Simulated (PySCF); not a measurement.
## How methods differ on the excitation energy of No

No [Rn] 5f14 7s2 (1S) → No [Rn] 5f14 6d2 (3F), as a difference of total energies. All numbers are calculated (PySCF 2.14, the spin-free X2C one-electron Hamiltonian (Gaussian nucleus), in cc-pVDZ-X2C (9s8p6d4f1g, 100 functions)). Correlated levels: valence: [Xe] 4f14 5d10 frozen; valence and next inner shell: [Kr] 4d10 4f14 frozen. The calculations carry no spin-orbit coupling.

```json
{"method": "UHF", "excitation energy (eV)": "6.836"}
{"method": "LDA", "excitation energy (eV)": "7.284"}
{"method": "PBE", "excitation energy (eV)": "6.994"}
{"method": "PBE0", "excitation energy (eV)": "6.948"}
{"method": "r2SCAN", "excitation energy (eV)": "6.696"}
{"method": "MP2 (valence)", "excitation energy (eV)": "7.820"}
{"method": "SCS-MP2 (valence)", "excitation energy (eV)": "7.925"}
{"method": "MP2 (valence and next inner shell)", "excitation energy (eV)": "7.838"}
{"method": "SCS-MP2 (valence and next inner shell)", "excitation energy (eV)": "7.941"}
```

Question: How much does correlation contribute at MP2 (valence and next inner shell)?

Answer: 7.838 − (6.836) = 1.002 eV, measured against UHF.

A first-order spin-orbit estimate (lowest level to lowest level, LS coupling) adds -0.254 eV.

The upper state lies above the first ionisation limit, where it may autoionise and the basis confines it.
